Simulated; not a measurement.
`C[O][Mg][O][SiH3]` + `O[SiH]` → `[SiH]O[SiH3]` + `C[O][Mg][OH]`  (ligand exchange at the Si–O bond)

Computed with an electronic-structure code on PBE0-D4/def2-TZVP structures; ΔE is electronic, products minus reactants. CCSD(T)/CBS is the MP2 limit (def2-TZVPP, def2-QZVPP) plus CCSD(T) − MP2 in def2-TZVPP, frozen cores. This one scheme is used for every species. DFT in def2-TZVPP. B3LYP here is the variant with VWN-RPA as its local correlation; programs differ in this. HSE06 is defined as in plane-wave codes. For Mg outer-core shells are correlated without core-valence functions, which leaves a few kJ/mol of doubt a bond. Each species was taken in one conformer, which may not be the lowest.

```tsv
level	ΔE (kJ/mol)	difference from CCSD(T)/CBS
LDA (SPW92)	28.1	-3.7
PBE-D4	27.7	-4.1
revPBE-D4	26.9	-4.9
BLYP-D4	23.5	-8.3
r2SCAN-D4	31.0	-0.8
B97M-V	31.8	0.0
r2SCANh-D4	30.6	-1.2
r2SCAN0-D4	30.0	-1.8
HSE06-D4	28.4	-3.4
BHLYP-D4	24.2	-7.6
CAM-B3LYP-D4	25.2	-6.6
ωB97X-V	27.8	-4.0
ωB97M-V	26.8	-5.0
B2PLYP	28.8	-3.0
PBE-QIDH	30.5	-1.3
revPBE	31.1	-0.7
BLYP	28.1	-3.7
r2SCAN	31.4	-0.4
PBE0	30.1	-1.7
B3LYP	28.0	-3.8
r2SCANh	31.1	-0.7
r2SCAN0	30.5	-1.3
HSE06	30.2	-1.6
CAM-B3LYP	27.2	-4.6
LC-ωPBE	29.1	-2.7
RPA@PBE/def2-TZVPP	33.7	1.9
HF/def2-SVP	31.0	-0.8
MP2/def2-SVP	33.7	1.9
CCSD/def2-SVP	33.4	1.6
CCSD(T)/def2-SVP	34.2	2.4
HF/def2-TZVPP	28.7	-3.1
MP2/def2-TZVPP	29.8	-2.0
SCS-MP2/def2-TZVPP	30.2	-1.6
CCSD(T)/def2-TZVPP	31.1	-0.7
HF/def2-QZVPP	29.4	-2.4
MP2/def2-QZVPP	30.5	-1.3
SCS-MP2/def2-QZVPP	30.9	-0.9
HF/CBS(def2)	29.5	-2.3
MP2/CBS(def2)	30.5	-1.3
CCSD/CBS(def2)	31.0	-0.8
CCSD(T)/CBS	31.8	0
```

Largest T1 diagnostic among the species: 0.016.

Leaving LDA and LC-ωPBE aside and taking each functional with its dispersion term where it has one, the values spread over 8.2 kJ/mol, from BLYP-D4 to B97M-V. The D4 term adds −3.6 kJ/mol with B3LYP and −1.9 kJ/mol with PBE0; it sums over pairs of atoms, weighted by their polarisabilities, and B3LYP, whose exchange is more repulsive, gets the larger term.

CCSD(T)/CBS has its own doubt, a few kJ/mol and more with outer-core shells, so smaller differences from it don't rank the levels.

Wall times of runs on species here (4 to 11 atoms): revPBE-D4/def2-TZVPP single point (4 runs), 0.3 to 2.1 s each; B3LYP-D4/def2-TZVPP single point (4 runs), 0.4 to 4.5 s each; B97M-V/def2-TZVPP single point (4 runs), 1.1 to 9.5 s each; PBE0-D4/def2-TZVP vibrational analysis (4 runs), 6 s to 2.2 min each. They ran on 2 to 4 threads of various AMD EPYC and Arm Neoverse processors (where recorded). Some hosts were shared, so the times are rough. The program was a development build.
